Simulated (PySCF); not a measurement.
## Am(54+): ionisation energy

Am(54+) [Kr] 4d5 [4d3/2^4 4d5/2^1, M_J = 5/2] → Am(55+) [Kr] 4d4 [4d3/2^4, M_J = 0], as a difference of total energies. Calculation: PySCF 2.14, in an uncontracted even-tempered set (16 s from 8.6 bohr⁻², ratio 2.8; 14 p from 11 bohr⁻², ratio 2.8; 9 d from 11 bohr⁻², ratio 2.8; 3 f from 44 bohr⁻², ratio 3); the two-component X2C-1e Hamiltonian. Correlated levels: [Ar] 3d10 frozen; the 90 highest virtual spinors dropped. "Screened" scales the spin-orbit matrix elements by Boettger's factors to mimic the two-electron term; Breit and QED terms are absent.

```tsv
method	ionisation energy (eV)
GHF (spin-free)	3294.5
GMP2 (spin-free)	3294.3
GHF (screened spin-orbit)	3251.2
GMP2 (screened spin-orbit)	3251.0
```

Breit and QED terms and the two-electron picture change are absent.

The spin-free rows relax to the high-spin LS determinant and lack the spin-orbit shift.

The labels give the starting determinants; with spin-orbit coupling the two ends relaxed to ⟨J²⟩ = 8.75, ⟨L²⟩ = 7.22, ⟨S²⟩ = 2.79 and ⟨J²⟩ = 0.00, ⟨L²⟩ = 2.66, ⟨S²⟩ = 2.66.

For comparison: 3251 ± 5 eV (theoretical estimate listed by NIST; NIST Atomic Spectra Database, ionization energies).
